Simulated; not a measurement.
Reaction (atomization): `CO[Si](O)(O)O` → C• + 6 H• + 4 O• + Si•

Computed with an electronic-structure code on PBE0-D4/def2-TZVP structures; ΔE is electronic, products minus reactants. CCSD(T)/CBS is the MP2 limit (def2-TZVPP, def2-QZVPP) plus CCSD(T) − MP2 in def2-TZVPP, frozen cores. This one scheme is used for every species, atoms too. DFT in def2-TZVPP. No spin–orbit coupling; open shells (•) take unrestricted orbitals. Spin–orbit coupling would lower the free atoms: a little for C, O, Si. One conformer a species, not always the lowest.

`CO[Si](O)(O)O`:

Z-matrix (Å, degrees):
```
C
O 1 1.410
H 1 1.095 2 111.5
H 1 1.095 2 111.5 3 -121.2
H 1 1.091 2 108.1 3 119.4
Si 2 1.626 1 123.6 3 60.3
O 6 1.632 2 113.0 1 -57.9
O 6 1.632 2 102.4 1 179.8
O 6 1.632 2 113.1 1 57.5
H 7 0.958 6 116.3 2 -59.2
H 8 0.958 6 116.2 2 179.7
H 9 0.958 6 116.3 2 60.0
```

Problem. What is ΔE at CCSD(T)/CBS? (Best estimate.)

Solution. The calculation gave: +51.37 eV.

Problem. What do these levels give: B97M-V, CAM-B3LYP-D4, ωB97M-V, CAM-B3LYP, CCSD/def2-TZVPP, MP2/def2-QZVPP? (Best estimate.)

Solution. The program gave: B97M-V 50.93, CAM-B3LYP-D4 51.26, ωB97M-V 51.22, CAM-B3LYP 51.05, CCSD/def2-TZVPP 49.01, MP2/def2-QZVPP 52.18 eV.

Largest T1 diagnostic among the species: 0.012.

The D4 term adds +0.41 eV with B3LYP and +0.21 eV with PBE0; it sums over pairs of atoms, weighted by their polarisabilities, and B3LYP, whose exchange is more repulsive, gets the larger term. At CCSD(T), def2-SVP lies −4.26 eV from the extrapolated value and def2-TZVPP −1.58 eV: correlation converges slowly with the basis, and small sets miss more of it in the bonded molecule than in its fragments. In def2-TZVPP, CCSD(T) changes the Hartree–Fock value by +13.64 eV (the triples alone add +0.78 eV) and MP2 changes it by +15.08 eV; breaking electron pairs costs correlation energy, which Hartree–Fock lacks.

B3LYP here is the variant with VWN-RPA as its local correlation; programs differ in this.

For atomizations the MP2-based limit and the directly extrapolated one differ by several kJ/mol either way, and by 10 to 25 for some Ge, Se and Sn compounds, so smaller differences from it don't rank the levels.

Wall-clock times of runs on species here (12 atoms): PBE0-D4/def2-TZVPP single point, 3.4 s; B3LYP-D4/def2-TZVPP single point, 5.5 s; B97M-V/def2-TZVPP single point, 11 s; wB97M-V/def2-TZVPP single point, 13 s; MP2/def2-QZVPP single point, 27 s; CCSD(T)/def2-TZVPP single point, 6 min. They ran on 4 threads of Arm Neoverse V2. The hosts were shared, so the times are rough. The program was a development build.
